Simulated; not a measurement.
Values are calculated unless marked as measured or tabulated.
Ionisation ladder of hafnium, from Hf to Hf21+. Each ion is in the ground configuration listed by NIST, and IE = E(next ion) - E(this ion). Level of theory: Dirac Kohn-Sham, PBE, spin-unpolarised, spherical densities, point nucleus; open shells are shared between the two j in proportion to 2j + 1 (a radial shooting solver on a logarithmic mesh with Libxc functionals).

species           configuration  E (hartree)  IE, Delta-SCF (eV)  -e(HOMO) (eV)   HOMO  <r> HOMO (bohr)  IE, NIST (eV)       kind  error (eV)
Hf            [Xe] 4f14 5d2 6s2  -15097.6847               6.500          2.518  5d5/2             2.57          6.825       exp.      -0.325
Hf+           [Xe] 4f14 5d1 6s2  -15097.4458              15.660         10.446  5d5/2             2.20          14.61     theory      +1.050
Hf2+              [Xe] 4f14 5d2  -15096.8704              21.783         16.467  5d5/2             2.14          22.55     theory      -0.767
Hf3+              [Xe] 4f14 5d1  -15096.0698              32.828         26.825  5d5/2             1.96          33.37  semi-emp.      -0.542
Hf4+                  [Xe] 4f14  -15094.8634              69.539         57.041  4f7/2            0.675          68.37  semi-emp.      +1.169
Hf5+                  [Xe] 4f13  -15092.3079              102.75         80.861  4f7/2            0.648             98     theory        +4.7
Hf6+     [Kr] 4d10 4f13 5s2 5p5  -15088.5320              120.14         99.980  4f7/2            0.641            118     theory        +2.1
Hf7+     [Kr] 4d10 4f13 5s2 5p4  -15084.1170              138.02         119.82  4f7/2            0.635            137     theory        +1.0
Hf8+     [Kr] 4d10 4f13 5s2 5p3  -15079.0449              156.35         140.34  4f7/2            0.628            157     theory        -0.7
Hf9+     [Kr] 4d10 4f13 5s2 5p2  -15073.2992              177.07         161.50  4f7/2            0.622            187     theory        -9.9
Hf10+    [Kr] 4d10 4f12 5s2 5p2  -15066.7919              197.30         183.71  5p3/2             1.16            209     theory       -11.7
Hf11+    [Kr] 4d10 4f12 5s2 5p1  -15059.5411              216.99         203.06  5p3/2             1.14            230     theory       -13.0
Hf12+        [Kr] 4d10 4f12 5s2  -15051.5668              254.40         237.10  4f7/2            0.593            270     theory       -15.6
Hf13+        [Kr] 4d10 4f11 5s2  -15042.2179              302.89         270.15  4f7/2            0.577            310     theory        -7.1
Hf14+        [Kr] 4d10 4f11 5s1  -15031.0868              325.54         296.09  4f7/2            0.571            334     theory        -8.5
Hf15+            [Kr] 4d10 4f11  -15019.1233              341.41         322.53  4f7/2            0.566            359     theory       -17.6
Hf16+            [Kr] 4d10 4f10  -15006.5768              378.20         358.58  4f7/2            0.553            399     theory       -20.8
Hf17+             [Kr] 4d10 4f9  -14992.6783              416.35         396.01  4f7/2            0.540            440     theory       -23.7
Hf18+             [Kr] 4d10 4f8  -14977.3779              455.81         434.78  4f7/2            0.529            481     theory       -25.2
Hf19+             [Kr] 4d10 4f7  -14960.6272              496.55         474.84  4f7/2            0.518            520     theory       -23.4
Hf20+             [Kr] 4d10 4f6  -14942.3792              538.55         516.17  4f7/2            0.508            570     theory       -31.5
Hf21+             [Kr] 4d10 4f5  -14922.5880              581.75         558.72  4f7/2            0.498            610     theory       -28.2

Reference values: NIST Atomic Spectra Database (exp. = measured, semi-emp. = semi-empirical, theory = theoretical value adopted there). The ionisation energy per charge of the ion left behind rises most, in proportion, at Hf4+ ([Xe] 4f14), from 8.207 to 13.908 eV. Against the entries that are not theoretical the mean signed error is -1.6 % and the largest -4.8 %. Spin polarisation and multiplet splitting are left out, so open shells lie too high by an amount that depends on their filling. Sharing an open shell by 2j + 1 raises it above the true ground level by a part of the spin-orbit splitting, which enters the differences from NIST.

Beside tabulated values, note that spin-unpolarised runs miss the spin-polarisation part of the exchange energy of open shells.

Timing: 23 timed runs behind this took 0.12 to 2.9 s of wall time each (median 0.15 s), on one thread (processor not recorded).
